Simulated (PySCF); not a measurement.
Two structures of CH₄BClO, singlet, reached by relaxing down either side of one saddle point (PBE0-D4/def2-TZVP). Energies are electronic, without zero-point energy. Program: PySCF 2.14 with density fitting (its default auxiliary sets; JK sets also for MP2 and CCSD(T)). Basis: def2-TZVPP and def2-QZVPP. Cores are frozen in the correlated methods. Extrapolation: Hartree–Fock as exp(−7.88 √X), correlation as X^−2.97. First:

```tsv
atom	x (Å)	y (Å)	z (Å)
B1	-0.0286	0.2341	0.6848
O2	-1.1225	-0.2388	1.3182
C3	0.3518	-0.0644	-0.8022
H4	1.3281	-0.5556	-0.8476
Cl5	1.0265	1.2660	1.6622
H6	-1.6676	-0.7934	0.7543
H7	0.4583	0.8700	-1.3604
H8	-0.3721	-0.6954	-1.3243
```

Second:

```xyz
8
angstrom
B 0.0128 0.4575 0.2713
O -0.1726 -1.0132 0.8548
C 0.4665 0.5405 -1.0585
H -0.2861 -1.6169 0.1075
Cl -0.4806 1.5597 1.5689
H -0.9427 -1.0626 1.4391
H 0.6311 1.4909 -1.5510
H 0.7154 -0.3243 -1.6689
```

**Question.** Which bonds change from the first to the second?

**Answer.** CH₄BClO ([CH3][B]([OH])[Cl]) → CH₂BCl ([CH2][B][Cl]) + H₂O (still joined by a long B–O bond); bonds formed: O2–H4; bonds broken: C3–H4; bonds weakened to dative contacts: B1–O2.

**Question.** Give the saddle point's structure and its height above each. (An estimate is asked for; the value comes from the calculation.)

**Answer.** By the calculation: 356.9 kJ/mol above the first and 67.8 kJ/mol above the second (CCSD(T) at an estimated basis limit (MP2 extrapolated from triple and quadruple zeta, plus CCSD(T) − MP2 in triple zeta)).
```xyz
8
angstrom
B 0.0567 0.4950 0.4394
O -0.3626 -0.8844 0.9991
C 0.3238 0.2658 -0.9623
H 0.2187 -1.0093 0.0115
Cl 0.3876 1.7237 1.6325
H -1.3116 -1.0690 1.0000
H 0.9930 0.8731 -1.5598
H -0.3056 -0.3949 -1.5605
```

T1 diagnostic: at most 0.013.

Labels in which every atom is bracketed show which atoms are joined, not bond orders.

For scale, one of the runs: CCSD(T)/def2-TZVPP, 191 basis functions, launched by `OMP_NUM_THREADS=4 python run.py`. Hardware: 4 CPU threads of an INTEL XEON PLATINUM 8581C, shared host. Wall time 2.8 min; peak host memory 2.2 GiB.

Hardware used for the timed runs behind this: 4 threads of Intel Xeon Platinum 8581C. The machines were shared with other jobs.
